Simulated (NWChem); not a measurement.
System meant: BPH6; SMILES of its parts B.P

Here is an NWChem input.

```
start job
memory heap 200 mb stack 900 mb global 1100 mb
geometry units angstroms noautoz
  B      0.000000     0.000000    -1.363729
  H      0.762684     0.907148    -1.654109
  H      0.404271    -1.114077    -1.654109
  H     -1.166955     0.206929    -1.654109
  P      0.000000     0.000000     0.557940
  H      1.230544    -0.218160     1.225484
  H     -0.804204    -0.956603     1.225484
  H     -0.426340     1.174762     1.225484
end
basis spherical
  B library def2-svp
  H library def2-svp
  P library def2-svp
end
dft
  xc pbe0
  iterations 4
  mulliken
end
task dft energy
```

End of the output:

```
    Atom       Charge   Shell Charges
 -----------   ------   -------------------------------------------------------
    1 B    5     5.57   1.97  0.52  0.30  1.62  1.06  0.11
    2 H    1     1.02   0.62  0.36  0.03
    3 H    1     1.02   0.62  0.36  0.03
    4 H    1     1.02   0.62  0.36  0.03
    5 P   15    14.28   2.00  1.94  0.79  0.39  5.81  1.53  1.63  0.20
    6 H    1     1.03   0.64  0.35  0.04
    7 H    1     1.03   0.64  0.35  0.04
    8 H    1     1.03   0.64  0.35  0.04

 center of mass
 --------------
 x =   0.00000000 y =   0.00000000 z =   0.01900689

 moments of inertia (a.u.)
 ------------------
         169.249286350085          -0.000000000000          -0.000000000000
          -0.000000000000         169.249286350085           0.000000000000
          -0.000000000000           0.000000000000          32.028679007444

     Multipole analysis of the density
     ---------------------------------

     L   x y z        total         alpha         beta         nuclear
     -   - - -        -----         -----         ----         -------
     0   0 0 0     -0.000000    -13.000000    -13.000000     26.000000

     1   1 0 0      0.000000      0.000000      0.000000      0.000000
     1   0 1 0      0.000000      0.000000      0.000000      0.000000
     1   0 0 1      1.702209      0.851104      0.851104     -0.000000

     2   2 0 0    -17.202397    -16.546198    -16.546198     15.890000
     2   1 1 0      0.000000      0.000000      0.000000      0.000000
     2   1 0 1      0.000000      0.000000      0.000000     -0.000000
     2   0 2 0    -17.202397    -16.546198    -16.546198     15.890000
     2   0 1 1      0.000000      0.000000      0.000000     -0.000000
     2   0 0 2    -20.159918    -57.716546    -57.716546     95.273175

 ------------------------------------------------------------------------
 dft energy failed                                                                                  0
 ------------------------------------------------------------------------
 ------------------------------------------------------------------------
  current input line :
    23: task dft energy
 ------------------------------------------------------------------------
 ------------------------------------------------------------------------
 This type of error is most commonly associated with calculations not reaching convergence criteria
 ------------------------------------------------------------------------
 For more information see the NWChem manual at https://nwchemgit.github.io

0:dft energy failed:Received an Error in Communication
```

Task: Can this run be used? If not, why, and what is the fix?

Result: The run did not converge; its last values are not results. Cause: the SCF was allowed too few iterations. This input runs:
```
start job
memory heap 200 mb stack 900 mb global 1100 mb
geometry units angstroms noautoz
  B      0.000000     0.000000    -1.363729
  H      0.762684     0.907148    -1.654109
  H      0.404271    -1.114077    -1.654109
  H     -1.166955     0.206929    -1.654109
  P      0.000000     0.000000     0.557940
  H      1.230544    -0.218160     1.225484
  H     -0.804204    -0.956603     1.225484
  H     -0.426340     1.174762     1.225484
end
basis spherical
  B library def2-svp
  H library def2-svp
  P library def2-svp
end
dft
  xc pbe0
  iterations 150
  mulliken
end
task dft energy
```
It converges to -369.47927 Ha (PBE0/def2-SVP).
